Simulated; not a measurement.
CH₅BCl₂O (`C[B-]([OH2+])(Cl)Cl`). Charge 0, multiplicity 1.

```xyz
10

C     0.660   -0.872   -0.708
B    -0.038   -0.113    0.475
O    -0.716    1.290   -0.153
Cl   -1.523   -0.931    1.188
Cl    1.085    0.582    1.755
H     1.115   -1.794   -0.338
H     1.454   -0.273   -1.161
H    -0.054   -1.148   -1.489
H    -1.658    1.243    0.072
H    -0.324    2.016    0.359
```

(1) What are the harmonic wavenumbers in cm⁻¹ at PBE0-D4/def2-TZVP (finite differences of forces, unscaled)? (Estimate.)

(2) Is this a minimum?

(3) Give the ideal-gas thermochemistry at 298.15 K and 1 bar (rigid rotor, harmonic oscillator; point group Cs, symmetry number 1).

Results:

(1) The program gave: 133, 205, 205, 233, 294, 300, 326, 468, 540, 616, 716, 836, 907, 1020, 1076, 1346, 1457, 1460, 1611, 3049, 3126, 3132, 3703, 3790.

(2) Yes, all 24 modes are real.

(3) Zero-point energy 182.7 kJ/mol; H(298) − E = 204.3 kJ/mol; entropy 348.5 J/(mol·K), of which translation 168.0, rotation 115.1, vibration 65.4; G(298) − E = 100.4 kJ/mol.

Wall-clock times of runs on this molecule (10 atoms): PBE0-D4/def2-TZVP relaxation, 20 s; PBE0-D4/def2-TZVP vibrational analysis, 65 s. They ran on one NVIDIA H100 GPU, with 2 threads of AMD EPYC 7R13. The hosts and some GPUs were shared with other jobs. The program was a development build.
